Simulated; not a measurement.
Reactions of BBrH₄N₂ (`NB(N)Br`).

Isolated molecules relaxed with PBE0-D4/def2-TZVP; ΔE leaves out vibrations. CCSD(T)/CBS is the MP2 limit (def2-TZVPP, def2-QZVPP) plus CCSD(T) − MP2 in def2-TZVPP, frozen cores. This one scheme is used for every species. DFT in def2-TZVPP. For Br, Ge, Mg outer-core shells are correlated without core-valence functions, which leaves a few kJ/mol of doubt a bond. Scalar relativity is left out up to krypton. One conformer a species, not always the lowest.

```csv
reaction,PBE0-D4 (kcal/mol),CCSD/CBS(def2) (kcal/mol),r2SCAN-D4 (kcal/mol),ωB97M-V (kcal/mol)
`NB(N)Br` + `C[O][AlH][SiH2]S` → `COB(N)Br` + `[NH2][AlH][SiH2]S`,3.4,2.9,2.9,3.2
`NB(N)Br` + `[MgH][N]([SiH3])[SiH3]` → `NBBr` + `[NH2][Mg][N]([SiH3])[SiH3]`,9.7,6.2,8.2,9.1
`NB(N)Br` + `[OH][GeH2][O][SiH3]` → `NB(N)O[SiH3]` + `[OH][GeH2][Br]`,-15.6,-14.4,-15.3,-15.0
`NB(N)Br` + `[F][Ge][Br]` → `NB(Br)Br` + `[NH2][Ge][F]`,19.9,18.1,19.2,19.4
`NB(N)Br` + `O[SiH3]` → `NB(N)O[SiH3]` + HBr,-6.0,-7.0,-6.7,-6.9
`NB(N)Br` + `[OH][Al]([OH])[Br]` → `NB(N)O` + `[OH][Al]([Br])[Br]`,-10.2,-10.3,-9.6,-9.8
`NB(N)Br` + `CC(C)OB(O)F` → `CC(C)OB(N)N` + `OB(F)Br`,9.2,9.7,8.9,9.3
`NB(N)Br` + CH₃OH → `COB(N)N` + HBr,-4.4,-5.4,-5.5,-5.7
`NB(N)Br` + H₂S → `NB(N)S` + HBr,6.7,7.6,6.9,7.4
```

(1) Give the CCSD(T)/CBS values in the same order. (An estimate is asked.)

Largest T1 diagnostic: 0.014, for `[NH2][Ge][F]`.

Results:

(1) The program gave: 2.7, 6.1, -13.8, 17.4, -6.6, -9.8, 9.4, -5.1, 7.4 kcal/mol.

Wall-clock times of runs on species here (2 to 18 atoms): PBE0-D4/def2-TZVPP single point (25 runs), 0.25 to 23 s each on 2 to 4 threads, plus one NVIDIA H100 GPU for 2 of the runs; PBE0-D4/def2-TZVP vibrational analysis (21 runs), 2.9 s to 4.4 min each on 2 to 4 threads, plus one NVIDIA H100 GPU for one of the runs. They ran on various AMD EPYC, Arm Neoverse and Intel Xeon processors (where recorded). Some hosts and some GPUs were shared, so the times are rough. The program was a development build.
